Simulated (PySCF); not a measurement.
Match the calculated data to a structure.

All candidates are C3H8N2OSi2.

* 13C NMR: chemical shifts (computed TMS as zero) by class: 240.9 (1 C), 119.9 (1 C), 38.6 (1 C) ppm [GIAO PBE0/pcSseg-1]
* UV, strongest line: among the 8 lowest singlet transitions: S6 at 6.77 eV (183 nm, f = 0.064) [TDDFT CAM-B3LYP/def2-SVPD]
* Triplet: lowest triplet excitation (Tamm–Dancoff): 2.85 eV [TDA CAM-B3LYP/def2-SVPD]
* Rotational structure: rotational constants A, B, C: 2.392, 0.869, 0.713 GHz [GFN2-xTB]
* Dipole: 3.35 D [CAM-B3LYP/def2-SVPD]
* UV, first state: lowest singlet excitation: 3.49 eV (355 nm, f = 0.002) [TDDFT CAM-B3LYP/def2-SVPD]
* 1H NMR: chemical shifts (computed TMS as zero) by class: 5.26 (1 H), 4.21 (1 H), 3.47 (3 H), 3.14 (1 H), 1.11 (2 H) ppm [GIAO PBE0/pcSseg-1]

Gas-phase values; electronic properties from PySCF, density fitting. Levels stand in brackets. One conformer (not necessarily the lowest) at the GFN2-xTB geometry, without solvent, vibrations or thermal averaging. NMR classes are plain means over equivalent atoms (diastereotopic ones count apart unless rotation or inversion swaps them), as if these changed places fast.

Question: Which candidate is it?
A. `C[Si@]([SiH3])(C#N)C(N)=O`
B. `[H]/N=C\CO[Si@@H]([SiH3])C#N`
C. `C=NC[SiH2][Si@H](O)C#N`
D. `N#CCC(=O)[Si@@H](N)[SiH3]`
E. `C=NCO[Si@H]([SiH3])C#N`

Answer: D. It is `N#CCC(=O)[Si@@H](N)[SiH3]`. Numbering: `[N:1]#[C:2][CH2:3][C:4](=[O:5])[Si@@H:6]([NH2:7])[SiH3:8]`. Its formula, C3H8N2OSi2, gives 3 degrees of unsaturation: 0 rings and 3 π bonds in the structure found. 3 carbons fall into 3 classes; from least to most shielded: carbonyl carbon [C4] (240.9 ppm), nitrile carbon [C2] (119.9 ppm), sp3 carbon next to a carbonyl [C3] (38.6 ppm). Hydrogen classes from least to most shielded: 1 H on an SiH silicon, Si6 (5.26 ppm), 1 H on an sp3 carbon next to a carbonyl, C3 (4.21 ppm), 3 H on an SiH3 silicon, Si8 (3.47 ppm), 1 H on an sp3 carbon next to a carbonyl, C3 (3.14 ppm), 2 H on a silicon-bound nitrogen, N7 (1.11 ppm, a mean of values up to 1.4 ppm apart in this geometry). S1 is mainly HOMO→LUMO (weight 0.91); the largest Löwdin shares of the orbital it empties are 0.43 on the carbonyl oxygen, 0.17 on the carbonyl carbon, 0.11 on the SiH silicon and 0.10 on the sp3 carbon next to a carbonyl, of the orbital it fills 0.34 on the carbonyl carbon, 0.29 on the carbonyl oxygen, 0.10 on the SiH silicon and 0.07 on the sp3 carbon next to a carbonyl. The optimised geometry has point group C1 and is an asymmetric top.

The others, at the same levels:
- `C=NC[SiH2][Si@H](O)C#N` fails: its computed 13C shifts are 157.0 (1 C), 127.0 (1 C), 53.8 (1 C) ppm, 1H shifts are 7.69 (1 H), 7.08 (1 H), 5.72 (1 H), 5.40 (1 H), 4.41 (1 H), 4.16 (1 H), 3.76 (1 H), 3.71 (1 H) ppm and rotational constant A is 2.506 GHz (against 2.392 GHz).
- `C[Si@]([SiH3])(C#N)C(N)=O` fails: its computed 13C shifts are 181.7 (1 C), 128.3 (1 C), -0.7 (1 C) ppm, 1H shifts are 6.38 (1 H), 5.36 (1 H), 3.67 (3 H), 0.68 (3 H) ppm and lowest singlet excitation is 4.75 eV (261 nm, f = 0.007) (against 3.49 eV).
- `C=NCO[Si@H]([SiH3])C#N` fails: its computed 13C shifts are 159.1 (1 C), 128.3 (1 C), 87.1 (1 C) ppm, 1H shifts are 7.88 (1 H), 7.57 (1 H), 5.76 (1 H), 5.23 (1 H), 5.16 (1 H), 3.68 (3 H) ppm and rotational constant A is 1.407 GHz (against 2.392 GHz).
- `[H]/N=C\CO[Si@@H]([SiH3])C#N` fails: its computed 13C shifts are 169.5 (1 C), 124.6 (1 C), 71.0 (1 C) ppm, 1H shifts are 11.80 (1 H), 7.87 (1 H), 5.44 (1 H), 4.46 (1 H), 4.11 (1 H), 3.65 (3 H) ppm and rotational constant A is 1.657 GHz (against 2.392 GHz).

Each candidate is one conformer, not necessarily the lowest. The conformers computed, where there is a choice (atom-mapped SMILES and torsion angles):
- `[N:1]#[C:2][CH2:3][C:4](=[O:5])[Si@@H:6]([NH2:7])[SiH3:8]`: C2–C3–C4–O5 -114°, C3–C4–Si6–N7 -7°, H–N7–Si6–C4 168°, H–N7–Si6–C4 -54°
- `[CH2:1]=[N:2][CH2:3][SiH2:4][Si@H:5]([OH:6])[C:7]#[N:8]`: C1–N2–C3–Si4 -113°, N2–C3–Si4–Si5 -45°, C3–Si4–Si5–O6 18°, H–O6–Si5–Si4 1°
- `[CH3:1][Si@:2]([SiH3:3])([C:4]#[N:5])[C:6]([NH2:7])=[O:8]`: C1–Si2–C6–N7 94°, H–N7–C6–Si2 180°, H–N7–C6–Si2 3°
- `[CH2:1]=[N:2][CH2:3][O:4][Si@H:5]([SiH3:6])[C:7]#[N:8]`: C1–N2–C3–O4 143°, N2–C3–O4–Si5 4°, C3–O4–Si5–Si6 48°
- `[H]/[N:8]=[CH:7]\[CH2:6][O:5][Si@H:3]([C:2]#[N:1])[SiH3:4]`: C2–Si3–O5–C6 -53°, Si3–O5–C6–C7 -178°, O5–C6–C7–N8 1°

Wall times with 16 atoms in the input: PBE0/pcSseg-1 NMR shielding (5 runs), 23 to 59 s each; TDDFT PBE0/def2-SVPD, 42 s; TDDFT B3LYP/def2-SVPD (2 runs), 66 to 67 s each; TDDFT CAM-B3LYP/def2-SVPD (2 runs), 2 to 2.2 min each. They ran on one thread of various Arm Neoverse processors. Each time covers all that its run computed. The hosts were shared, so the times are rough.
